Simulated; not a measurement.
Reactions of C₂H₉AlSn (`[CH3][SnH]([CH3])[AlH2]`).

Computed with an electronic-structure code on PBE0-D4/def2-TZVP structures; ΔE is electronic, products minus reactants. CCSD(T)/CBS adds triple-zeta CCSD(T) − MP2 to the extrapolated MP2 energy (def2 sets, frozen cores). This one scheme is used for every species. Functionals use def2-TZVPP. def2 core potentials past Kr. For Sn, Te outer-core shells are correlated without core-valence functions, which leaves a few kJ/mol of doubt a bond. Each species was taken in one conformer, which may not be the lowest. Close contacts that the SMILES don't draw, and that count in the energies: Al···F 2.01 Å in `FC[SiH2][NH][AlH2]`.

```csv
reaction,r2SCAN-D4 (kcal/mol),CCSD/CBS(def2) (kcal/mol),PBE0-D4 (kcal/mol),HF/CBS(def2) (kcal/mol),CCSD(T)/CBS(def2) (kcal/mol)
`[CH3][SnH]([CH3])[AlH2]` + `COB(C)F` → `COB(F)[CH2][AlH2]` + `[CH3][SnH2][CH3]`,4.1,5.1,5.4,4.6,4.9
`[CH3][SnH]([CH3])[AlH2]` + `N=C=O` → `O=C=[N][AlH2]` + `[CH3][SnH2][CH3]`,-26.8,-27.4,-24.6,-33.5,-26.5
`[CH3][SnH]([CH3])[AlH2]` + `NC[TeH]` → `CNC[TeH]` + `[CH3][SnH2][AlH2]`,11.1,12.2,10.7,9.1,12.5
`[CH3][SnH]([CH3])[AlH2]` + `COC=C=N` → `N=C=C[O][AlH2]` + `[CH3][SnH]([CH3])[CH3]`,-41.4,-42.7,-38.4,-40.8,-42.8
`[CH3][SnH]([CH3])[AlH2]` + `N[SiH2][SiH3]` → `N[SiH]([AlH2])[SiH3]` + `[CH3][SnH2][CH3]`,8.9,10.8,8.5,11.3,10.4
`[CH3][SnH]([CH3])[AlH2]` + `NCS` → `[AlH2][NH]CS` + `[CH3][SnH2][CH3]`,-17.7,-16.2,-15.0,-18.1,-16.4
`[CH3][SnH]([CH3])[AlH2]` + `N[SiH2]CF` → `FC[SiH2][NH][AlH2]` + `[CH3][SnH2][CH3]`,-23.4,-22.3,-19.7,-23.1,-22.7
`[CH3][SnH]([CH3])[AlH2]` + `C[SiH](N)S` → `CN[SiH](C)S` + `[CH3][SnH2][AlH2]`,14.9,16.1,14.0,13.0,16.4
`[CH3][SnH]([CH3])[AlH2]` + `N=CCCl` → `C/N=C\CCl` + `[CH3][SnH2][AlH2]`,12.8,14.5,12.4,11.0,14.8
`[CH3][SnH]([CH3])[AlH2]` + `C=C[Si](O)(O)F` → `[CH3][SnH]([OH])[AlH2]` + `C=C[Si](C)(O)F`,15.5,17.3,16.0,18.1,16.9
```

Largest T1 diagnostic: 0.018, for `N=C=O`.

Wall times of runs on species here (4 to 14 atoms): PBE0-D4/def2-TZVPP single point (25 runs), 1.1 to 7.5 s each on 2 to 4 threads, plus one NVIDIA H100 GPU for one of the runs; PBE0-D4/def2-TZVP vibrational analysis (16 runs), 16 s to 4.4 min each on 2 to 4 threads. They ran on various AMD EPYC, Arm Neoverse and Intel Xeon processors (where recorded). Some hosts and some GPUs were shared, so the times are rough. The program was a development build.
